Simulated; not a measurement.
Frontier orbitals of CH4FInSe (`C[Se][InH][F]`).

Cartesian coordinates in Å:
```
C 0.638 1.290 -0.296
Se 1.443 -0.505 -0.312
In -0.572 -1.773 0.331
F -2.013 -0.454 0.556
H 1.180 1.891 0.430
H 0.748 1.711 -1.293
H -0.414 1.229 -0.026
H -1.009 -3.389 0.611
```

Total charge 0; spin multiplicity 1. Correlated methods include outer-core shells of In, Se, which these sets cover unevenly. Scalar relativity is left out up to krypton. In: def2 effective core potential. The geometry is a stationary point of PBE0-D4/def2-TZVP. It is one conformer, not always the lowest. Basis def2-TZVPP.

Orbital energies of one run (eV). Highest occupied ones, from the top: -6.76, -7.90, -9.19, -9.80, -9.81, -10.01, -11.69, -11.80, -12.28, -17.09, -20.40, -21.25, -21.36, -21.36. Empty: -1.71, -1.59, -0.70, 0.65, 1.39, 1.66.

**Question.** Which functional gave them?
A. BHLYP
B. revPBE
C. LC-ωPBE
D. B3LYP

**Answer.** D. HOMO energies: B3LYP -6.76, LC-ωPBE -9.53, BHLYP -7.92, revPBE -5.82 eV.

B3LYP here is the variant with VWN-RPA as its local correlation; programs differ in this. LC-ωPBE has ω = 0.4 bohr⁻¹.

Wall-clock times of runs on this molecule (8 atoms): LC-wPBE/def2-TZVPP single point, 2.8 s; PBE0-D4/def2-TZVPP single point, 3 s; PBE0-D4/def2-TZVP vibrational analysis, 2.2 min; PBE0-D4/def2-TZVP relaxation, 2.2 min. They ran on 4 threads of Arm Neoverse V1. The hosts were shared, so the times are rough. The program was a development build.
